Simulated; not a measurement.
Program: an electronic-structure code.

Input:

```yaml
crystal:
  periodic: [false, false, false]
  atoms:
    - { symbol: Hf, position_ang: [0.141252, -0.013988, 0.181313] }
    - { symbol: Cl, position_ang: [-0.087658, 0.483231, 2.525461] }
    - { symbol: Cl, position_ang: [2.105835, 0.390075, -1.091075] }
    - { symbol: "N", position_ang: [-0.989243, 1.499331, -0.533074] }
    - { symbol: H, position_ang: [-1.809843, 1.907727, -0.090078] }
    - { symbol: H, position_ang: [-0.800665, 2.013187, -1.391862] }
    - { symbol: O, position_ang: [-0.870626, -1.592725, -0.406323] }
    - { symbol: H, position_ang: [-1.633595, -1.638153, -0.987886] }
    - { symbol: O, position_ang: [1.219824, -1.92508, 1.139518] }
    - { symbol: H, position_ang: [0.64748, -2.641427, 0.824487] }
    - { symbol: H, position_ang: [1.199239, -1.952578, 2.105217] }
basis:
  gaussian: { orbitals: def2-SVP }
hamiltonian:
  xc: pbe0
  dispersion: d4
neb:
  order_check: false
  images: 7
  f_tol: 0.05
  max_iterations: 8
  final_atoms:
    - { symbol: Hf, position_ang: [0.03143911, -0.57797011, -0.45277113] }
    - { symbol: Cl, position_ang: [1.22854394, 0.87406027, 2.72980239] }
    - { symbol: Cl, position_ang: [2.09707852, -0.04576393, -1.50940757] }
    - { symbol: "N", position_ang: [-0.98292115, 1.0875795, 0.03677758] }
    - { symbol: H, position_ang: [-1.79658196, 1.5039542, -0.4069555] }
    - { symbol: H, position_ang: [-0.7018147, 1.65668021, 0.8360054] }
    - { symbol: O, position_ang: [-1.06841345, -1.55149163, -1.66799176] }
    - { symbol: H, position_ang: [-1.47203742, -2.0505122, -2.37548566] }
    - { symbol: O, position_ang: [0.40990702, -1.5724071, 1.21772809] }
    - { symbol: H, position_ang: [0.46887713, -2.46073741, 1.57593876] }
    - { symbol: H, position_ang: [0.90792297, -0.33379179, 2.2920574] }
  initial_path:
    images:
      - { positions_ang: [[0.141252, -0.013988, 0.181313], [-0.087658, 0.483231, 2.525461], [2.105835, 0.390075, -1.091075], [-0.989243, 1.499331, -0.533074], [-1.809843, 1.907727, -0.090078], [-0.800665, 2.013187, -1.391862], [-0.870626, -1.592725, -0.406323], [-1.633595, -1.638153, -0.987886], [1.219824, -1.92508, 1.139518], [0.64748, -2.641427, 0.824487], [1.199239, -1.952578, 2.105217]] }
      - { positions_ang: [[0.10449559, -0.01017276, 0.13593426], [-0.04675775, 0.35822364, 2.61124014], [2.16581833, 0.294021, -1.04498458], [-1.00852018, 1.5768924, -0.57350889], [-1.88091059, 1.8699096, -0.30473171], [-0.73740813, 2.19252774, -1.23750089], [-0.90317033, -1.61533545, -0.47275795], [-1.58355797, -1.76701164, -0.71340794], [1.2276465, -1.91434965, 1.02957585], [0.65614607, -2.65943115, 0.77491123], [1.12821845, -1.79567373, 2.07092847]] }
      - { positions_ang: [[0.06773917, -0.00635753, 0.09055553], [-0.00585749, 0.23321628, 2.69701928], [2.22580166, 0.19796701, -0.99889417], [-1.02779735, 1.6544538, -0.61394378], [-1.95197818, 1.83209221, -0.51938542], [-0.67415127, 2.37186847, -1.08313978], [-0.93571465, -1.6379459, -0.5391929], [-1.53352094, -1.89587027, -0.43892988], [1.235469, -1.9036193, 0.91963371], [0.66481214, -2.67743531, 0.72533547], [1.0571979, -1.63876946, 2.03663994]] }
      - { positions_ang: [[0.03098276, -0.00254229, 0.04517679], [0.03504276, 0.10820892, 2.78279842], [2.285785, 0.10191301, -0.95280375], [-1.04707453, 1.73201519, -0.65437867], [-2.02304577, 1.79427481, -0.73403913], [-0.6108944, 2.55120921, -0.92877867], [-0.96825898, -1.66055635, -0.60562785], [-1.4834839, -2.02472891, -0.16445181], [1.2432915, -1.89288895, 0.80969156], [0.67347821, -2.69543946, 0.6757597], [0.98617736, -1.48186519, 2.0023514]] }
      - { positions_ang: [[-0.00577365, 0.00127295, -0.00020194], [0.07594301, -0.01679844, 2.86857756], [2.34576833, 0.00585902, -0.90671333], [-1.06635171, 1.80957659, -0.69481355], [-2.09411335, 1.75645741, -0.94869284], [-0.54763754, 2.73054995, -0.77441756], [-1.00080331, -1.6831668, -0.6720628], [-1.43344687, -2.15358754, 0.11002625], [1.251114, -1.8821586, 0.69974942], [0.68214428, -2.71344362, 0.62618393], [0.91515681, -1.32496092, 1.96806287]] }
      - { positions_ang: [[0.00352954, -0.14353782, -0.11334424], [0.36409324, 0.20591624, 2.83388376], [2.28359588, -0.00704672, -1.05738689], [-1.04549407, 1.62907732, -0.51191577], [-2.01973051, 1.69333161, -0.8132585], [-0.58618183, 2.46208251, -0.37181182], [-1.01770584, -1.65024801, -0.92104504], [-1.44309451, -2.12781871, -0.51135173], [1.04081226, -1.80472072, 0.82924409], [0.62882749, -2.65026707, 0.86362264], [0.91334835, -1.07716864, 2.04906151]] }
      - { positions_ang: [[0.01283273, -0.28834858, -0.22648654], [0.65224347, 0.42863092, 2.79918997], [2.22142342, -0.01995246, -1.20806045], [-1.02463643, 1.44857805, -0.32901799], [-1.94534766, 1.63020581, -0.67782417], [-0.62472612, 2.19361508, 0.03079392], [-1.03460838, -1.61732922, -1.17002728], [-1.45274215, -2.10204987, -1.13272971], [0.83051051, -1.72728285, 0.95873875], [0.5755107, -2.58709051, 1.10106135], [0.91153989, -0.82937635, 2.13006014]] }
      - { positions_ang: [[0.02213592, -0.43315935, -0.33962883], [0.9403937, 0.65134559, 2.76449618], [2.15925097, -0.0328582, -1.35873401], [-1.00377879, 1.26807878, -0.1461202], [-1.87096481, 1.56708, -0.54238984], [-0.66327041, 1.92514764, 0.43339966], [-1.05151091, -1.58441042, -1.41900952], [-1.46238979, -2.07628104, -1.75410769], [0.62020877, -1.64984498, 1.08823342], [0.52219392, -2.52391396, 1.33850005], [0.90973143, -0.58158407, 2.21105877]] }
      - { positions_ang: [[0.03143911, -0.57797011, -0.45277113], [1.22854394, 0.87406027, 2.72980239], [2.09707852, -0.04576393, -1.50940757], [-0.98292115, 1.0875795, 0.03677758], [-1.79658196, 1.5039542, -0.4069555], [-0.7018147, 1.65668021, 0.8360054], [-1.06841345, -1.55149163, -1.66799176], [-1.47203742, -2.0505122, -2.37548566], [0.40990702, -1.5724071, 1.21772809], [0.46887713, -2.46073741, 1.57593876], [0.90792297, -0.33379179, 2.2920574]] }
  spring: -5.0
```

Command:

```bash
$ dft run input.yaml --threads 4 --pin off --max-ram 5120MiB --backend cpu --events-out ev --progress --plain --runs-dir out
```

Does this input run?

The program refused the input.

```
Error: invalid value for `neb.spring`: must be finite and > 0; got -5 eV/Å²
```

Timing: the PBE0-D4/def2-SVP path search behind this (11 atoms in its input) lasted 0.03 s of wall time on 4 threads of Arm Neoverse V1. The host was shared, so the time is rough. The program was a development build.
